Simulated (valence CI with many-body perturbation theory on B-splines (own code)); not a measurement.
## Which ion has this spectrum?

A relativistic CI+MBPT calculation for an atom or ion with 40 electrons gives these levels (eV):

| J | Parity | E | g |
| --- | --- | --- | --- |
| 0 | even | 0.00 |  |
| 1 | even | 119.91 | 1.49 |
| 4 | even | 128.15 | 1.04 |
| 2 | even | 130.80 | 1.16 |
| 3 | even | 132.61 | 1.08 |
| 2 | even | 245.08 | 1.36 |
| 0 | even | 245.70 |  |
| 4 | even | 248.01 | 1.13 |
| 3 | even | 249.05 | 1.20 |
| 5 | even | 251.50 | 1.08 |
| 6 | even | 253.81 | 1.06 |
| 1 | even | 255.20 | 1.01 |
| 3 | even | 256.40 | 1.03 |
| 4 | even | 257.64 | 1.03 |

The energies are calculated, and their last digits are not significant.

Which is it?
A. Bh67+
B. Ds70+
C. Db65+
D. Mt69+

A. Bh67+, ground level (4d3/2^4) J=0.

Time and hardware: the calculation behind this took 44 s (wall time) on one thread of Intel Xeon at 2.3 GHz. The host was shared with other jobs.
